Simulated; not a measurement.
Reaction (substitution at a C–Si bond): `C#C[Si](C)(C)Cl` + `[OH][SnH]([OH])[Cl]` → `C[O][SnH]([OH])[Cl]` + `C#C[SiH](C)Cl`

Isolated molecules relaxed with PBE0-D4/def2-TZVP; ΔE leaves out vibrations. CBS: MP2 limit from def2 TZ/QZ plus the TZ coupled-cluster correction, frozen cores. Functionals use def2-TZVPP. B3LYP here is the variant with VWN-RPA as its local correlation; programs differ in this. Elements past krypton have def2 core potentials. For Sn outer-core shells are correlated without core-valence functions, which leaves a few kJ/mol of doubt a bond. Each species was taken in one conformer, which may not be the lowest.

```tsv
level	ΔE (kJ/mol)	difference from CCSD(T)/CBS
PBE-D4	110.7	-1.8
r2SCAN-D4	113.9	1.4
PBE0-D4	113.2	0.7
B3LYP-D4	106.5	-6.0
ωB97X-V	107.8	-4.7
ωB97M-V	114.0	1.5
B2PLYP	108.0	-4.5
PBE	108.6	-3.9
r2SCAN	113.3	0.8
PBE0	111.3	-1.2
B3LYP	103.2	-9.3
HF/def2-TZVPP	97.2	-15.3
MP2/def2-TZVPP	118.2	5.7
SCS-MP2/def2-TZVPP	109.6	-2.9
CCSD/def2-TZVPP	109.4	-3.1
CCSD(T)/def2-TZVPP	110.4	-2.1
HF/def2-QZVPP	96.7	-15.8
MP2/def2-QZVPP	119.2	6.7
SCS-MP2/def2-QZVPP	110.9	-1.6
HF/CBS(def2)	96.6	-15.9
MP2/CBS(def2)	120.3	7.8
CCSD/CBS(def2)	111.5	-1.0
CCSD(T)/CBS	112.5	0
```

Largest T1 diagnostic among the species: 0.013.

The D4 term adds +3.3 kJ/mol with B3LYP and +1.9 kJ/mol with PBE0; it sums over pairs of atoms, weighted by their polarisabilities, and B3LYP, whose exchange is more repulsive, gets the larger term. In def2-TZVPP, CCSD(T) changes the Hartree–Fock value by +13.1 kJ/mol (the triples alone add +1.0 kJ/mol) and MP2 changes it by +21.0 kJ/mol.

CCSD(T)/CBS has its own doubt, a few kJ/mol and more with outer-core shells, so smaller differences from it don't rank the levels.

Wall-clock times of runs on species here (7 to 13 atoms): PBE-D4/def2-TZVPP single point (4 runs), 1.6 to 5.5 s each on 2 to 4 threads, plus one NVIDIA H100 GPU for one of the runs; PBE0-D4/def2-TZVP vibrational analysis (2 runs), 96 s to 1.8 min each on 2 to 4 threads. The processor was AMD EPYC 7R13 (where recorded). Some hosts and some GPUs were shared, and the program was a development build.
